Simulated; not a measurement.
All-electron atom: the dubnium ion Db+ in [Rn] 5f14 6d2 7s2. Method: scalar-relativistic Kohn-Sham, PBEsol, spin-polarised, spherical densities, point nucleus; open shells are filled with parallel spins first (spin-orbit coupling, left out, can overturn this in heavy ions); hard spherical wall at 12 bohr; computed with a radial shooting solver on a logarithmic mesh with Libxc functionals.

Unscreened Slater integrals over Kohn-Sham orbitals (eV). They are taken over the spin-up orbitals. Empty in this configuration: 7p.

integral,value
"F0(6d,6d)",10.867
"F2(6d,6d)",5.6685
"F4(6d,6d)",3.7321
"F0(6d,7s)",9.3941
"G2(6d,7s)",3.7503
"F0(6d,5f)",13.806
"F2(6d,5f)",3.8627
"F4(6d,5f)",1.9002
"G1(6d,5f)",1.6506
"G3(6d,5f)",1.3281
"G5(6d,5f)",1.0263
"F0(6d,6p)",12.935
"F2(6d,6p)",5.9359
"G1(6d,6p)",6.3795
"G3(6d,6p)",3.9764
"F0(6d,7p)",7.2665
"F2(6d,7p)",2.8022
"G1(6d,7p)",1.8118
"G3(6d,7p)",1.3354
"F0(7s,7s)",8.5767
"F0(7s,5f)",10.897
"G3(7s,5f)",0.51949
"F0(7s,6p)",10.421
"G1(7s,6p)",1.2097
"F0(7s,7p)",6.9439
"G1(7s,7p)",3.6090
"F0(5f,5f)",27.441
"F2(5f,5f)",13.732
"F4(5f,5f)",9.0343
"F6(5f,5f)",6.6634
"F0(5f,6p)",20.168
"F2(5f,6p)",8.3701
"G2(5f,6p)",4.7665
"G4(5f,6p)",3.6216
"F0(5f,7p)",7.9302
"F2(5f,7p)",1.1046
"G2(5f,7p)",0.27604
"G4(5f,7p)",0.24557
"F0(6p,6p)",17.359
"F2(6p,6p)",9.4879
"F0(6p,7p)",7.6969
"F2(6p,7p)",1.7673
"G0(6p,7p)",0.30245
"G2(6p,7p)",0.41825
"F0(7p,7p)",6.0958
"F2(7p,7p)",3.3365

Derived for the open shells (J is the average intra-shell exchange parameter used in DFT+U). 6d: Racah B = F2/49 - 5 F4/441 = 0.07337 eV, C = 35 F4/441 = 0.2962 eV, C/B = 4.04, F4/F2 = 0.658, J = (F2 + F4)/14 = 0.6715 eV.

Cost: the calculation behind this took 0.42 s (wall time) on one thread (processor not recorded).
